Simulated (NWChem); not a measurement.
System: BH$_{2}$SClF$_{2}$; SMILES of its parts FB(F)Cl.S

NWChem input:

```
start job
memory heap 200 mb stack 900 mb global 1100 mb
geometry units angstroms noautosym nocenter noautoz
  B      0.612816     0.636911    -0.012046
  F      1.295414     0.415930    -1.113971
  F      1.172714     0.369606     1.151188
  Cl    -0.865468     1.583835    -0.066558
  S     -0.619172    -1.939832    -0.075321
  H      0.467173    -2.601843     0.376697
  H     -1.128324    -1.809197     1.167901
end
basis spherical
  * library cc-pvtz
end
dft
  xc b3lyp
  iterations 150
  semidirect filesize 400000000
end
property
  efieldgrad
end
task dft property
```

All runs use the structure optimised with PBE0/def2-SVP.

Vzz is the largest principal value of the second derivative of the potential at the nucleus (NWChem prints the opposite sign); η is the asymmetry. Non-relativistic.

Atoms are numbered as in the input.

What results follow from this input? (B3LYP/cc-pVTZ.) Quantities: Vzz B1 (a.u.); η B1; Vzz Cl4 (a.u.); η Cl4; Vzz S5 (a.u.); η S5.

The vzz B1 (a.u.) is 0.294. The η B1 is 0.06 and the vzz Cl4 (a.u.) is 2.169. The η Cl4 comes out as 0.35 and the vzz S5 (a.u.) comes out as -2.391. The η S5 is 0.63.
